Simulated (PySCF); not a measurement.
**Hs⁸²⁺: ionisation energy**

Hs⁸²⁺ [Ar] 3d8 [3d3/2^4 3d5/2^4, M_J = 4] → Hs⁸³⁺ [Ar] 3d7 [3d3/2^4 3d5/2^3, M_J = 9/2], as a difference of total energies. Computed with PySCF 2.14 in an uncontracted even-tempered set (14 s from 35 bohr⁻², ratio 2.8; 13 p from 45 bohr⁻², ratio 2.8; 8 d from 45 bohr⁻², ratio 2.8; 3 f from 150 bohr⁻², ratio 3), with the two-component X2C-1e Hamiltonian. Correlated levels: [Ne] frozen; the 58 highest virtual spinors dropped. "Screened" scales the spin-orbit matrix elements by Boettger's factors to mimic the two-electron term; Breit and QED terms are absent.

```json
{"method": "GHF (spin-free)", "ionisation energy (eV)": "11775.9"}
{"method": "GMP2 (spin-free)", "ionisation energy (eV)": "11777.2"}
{"method": "GHF (screened spin-orbit)", "ionisation energy (eV)": "11611.6"}
{"method": "GMP2 (screened spin-orbit)", "ionisation energy (eV)": "11612.8"}
```

Breit and QED terms and the two-electron picture change are absent.

The spin-free rows relax to the high-spin LS determinant and lack the spin-orbit shift.

The labels give the starting determinants; with spin-orbit coupling the two ends relaxed to ⟨J²⟩ = 20.00, ⟨L²⟩ = 13.80, ⟨S²⟩ = 2.02 and ⟨J²⟩ = 24.75, ⟨L²⟩ = 17.09, ⟨S²⟩ = 2.65.

For comparison: 11610 ± 170 eV (theoretical estimate listed by NIST; NIST Atomic Spectra Database, ionization energies).
